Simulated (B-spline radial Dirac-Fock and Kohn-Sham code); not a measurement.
Core-level shifts of protactinium with charge state

The computed values come from a B-spline atomic structure program: Dirac-Fock energy differences between relaxed states, corrected for Breit and QED terms. Each ion is free and in its tabulated ground configuration. No correlation.

Reference: Pa⁷¹⁺, [Ar] 3d2, with 1s 118479.8 eV, 2s 26814.0 eV, 2p1/2 26065.0 eV, 3s 10392.8 eV. Shifts from it, in eV (a dash: the subshell is empty, belongs to an open shell averaged over j, or its hole state is left out as unreliable):

| ion | configuration | 1s | 2s | 2p1/2 | 3s |
| --- | --- | --- | --- | --- | --- |
| Pa⁷²⁺ | [Ar] 3d1 | +237.1 | +226.8 | +230.7 | +168.5 |
| Pa⁷³⁺ | [Ne] 3s2 3p6 | +476.8 | +455.6 | +463.7 | +338.3 |
| Pa⁷⁴⁺ | [Ne] 3s2 3p5 | +738.8 | +674.0 | +688.0 | +490.9 |
| Pa⁷⁵⁺ | [Ne] 3s2 3p4 | +1003.0 | +893.8 | +914.2 | +644.3 |
| Pa⁷⁶⁺ | [Ne] 3s2 3p3 | +1269.5 | +1115.2 | – | +798.7 |
| Pa⁷⁷⁺ | [Ne] 3s2 3p2 | +1538.2 | +1338.1 | +1370.3 | +953.9 |
